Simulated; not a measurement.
`CO[SiH2][SiH3]` + `C[SiH2]O` → `C[SiH2]O[SiH3]` + `CO[SiH3]` at 500 K and 1 bar (cleavage of the Si–Si bond).

Program: an electronic-structure code. Geometries: PBE0-D4/def2-TZVP. ΔE: electronic, gas phase. CBS: MP2 limit from def2 TZ/QZ plus the TZ coupled-cluster correction, frozen cores. This one scheme is used for every species. One conformer a species, not always the lowest.

```json
{"species": "`CO[SiH2][SiH3]`", "CCSD(T)/CBS energy (Eh)": "-696.20864", "H − E (kJ/mol)": "271.2", "S (J/(mol·K))": "431.8"}
{"species": "`C[SiH2]O`", "CCSD(T)/CBS energy (Eh)": "-405.96945", "H − E (kJ/mol)": "214.0", "S (J/(mol·K))": "347.9"}
{"species": "`C[SiH2]O[SiH3]`", "CCSD(T)/CBS energy (Eh)": "-696.28988", "H − E (kJ/mol)": "269.9", "S (J/(mol·K))": "442.2"}
{"species": "`CO[SiH3]`", "CCSD(T)/CBS energy (Eh)": "-405.93001", "H − E (kJ/mol)": "211.0", "S (J/(mol·K))": "345.4"}
```

H − E and S are ideal-gas, rigid-rotor, harmonic terms from PBE0-D4/def2-TZVP, for one conformer and one mirror image of each species. 1 Eh = 2625.50 kJ/mol, R = 8.31446 J/(mol·K).

By hand: ΔE, ΔH, ΔS and ΔG.

ΔE = (-696.28988) + (-405.93001) − (-696.20864) − (-405.96945) = -0.04180 Eh = -109.7 kJ/mol. Δ(H − E) = 269.9 + 211.0 − 271.2 − 214.0 = -4.3, so ΔH = -114.0 kJ/mol. ΔS = 442.2 + 345.4 − 431.8 − 347.9 = 7.9 J/(mol·K). ΔG = -114.0 − 500 × (7.9)/1000 = -118.0 kJ/mol.

By hand: the equilibrium constant, and the temperature at which ΔG would vanish if ΔH and ΔS stayed fixed.

log₁₀ K = −ΔG/(RT ln 10) = 12.3. ΔH and −TΔS have one sign here, so there is no such temperature.

The number of gas molecules stays the same, so ΔS is small and ΔH decides. A doubt of 5 kJ/mol in ΔE shifts log₁₀ K by 0.5 here. Other conformers and mirror images would add mixing entropy, several J/(mol·K) or more a flexible species. Modes under 60 cm⁻¹, often nearly free rotors, make the harmonic entropy too high. These are equilibria of isolated gas molecules and say nothing of rates. Largest T1 diagnostic: 0.012 (customary marks: 0.02 for closed shells, 0.045 for open ones).

ΔS is within the doubt of such terms, so its sign, and with it that verdict, could turn.

Wall-clock times of runs on species here (9 to 12 atoms): PBE0-D4/def2-TZVP relaxation (4 runs), 15 to 47 s each; PBE0-D4/def2-TZVP vibrational analysis (4 runs), 80 s to 6.1 min each. They ran on 2 to 4 threads (processor not recorded). The program was a development build.
